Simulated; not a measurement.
Q: These are the eigenvalues of the occupied orbitals of an atom or ion with whole-number occupations (hartree). All-electron calculation, scalar-relativistic Kohn-Sham, revPBE, spin-polarised, spherical densities, finite nucleus; Fermi nuclear charge, rms radius of each element as measured or else 0.836 A^(1/3) + 0.57 fm. Program: a radial shooting solver on a logarithmic mesh with Libxc functionals.

| orbital | eigenvalue |
|---|---|
| 1s up | -3622.139 |
| 1s down | -3622.139 |
| 2s up | -659.9397 |
| 2s down | -659.9394 |
| 2p up | -559.8760 |
| 2p down | -559.8754 |
| 3s up | -162.1200 |
| 3s down | -162.1195 |
| 3p up | -133.8096 |
| 3p down | -133.8091 |
| 3d up | -106.6280 |
| 3d down | -106.6275 |
| 4s up | -38.91233 |
| 4s down | -38.91151 |
| 4p up | -29.63874 |
| 4p down | -29.63787 |
| 4d up | -19.43209 |
| 4d down | -19.43111 |
| 4f up | -8.30809 |
| 4f down | -8.30699 |
| 5s up | -7.74679 |
| 5s down | -7.74450 |
| 5p up | -5.04107 |
| 5p down | -5.03900 |
| 5d up | -2.04500 |
| 5d down | -2.04073 |
| 6s up | -1.13804 |
| 6s down | -1.11582 |
| 6p up | -0.59608 |
| 6p down | -0.57080 |

Which element is it, and in what charge state? The configuration may be excited. Open shells, if any, are filled with parallel spins first.

A: Z = 86, radon, charge +1: Rn+ in [Hg] 6p5. The list shows which subshells hold electrons but not how many an open one holds; the 1s level, -3622.1 hartree, gives Z - s = 85.1 by -(Z - s)^2/2, which with screening and relativity narrows Z to a few neighbours, and the depths of the outer levels then fix element, charge and occupations together.

The calculation behind this needed 0.3 s of wall time on one thread (processor not recorded).
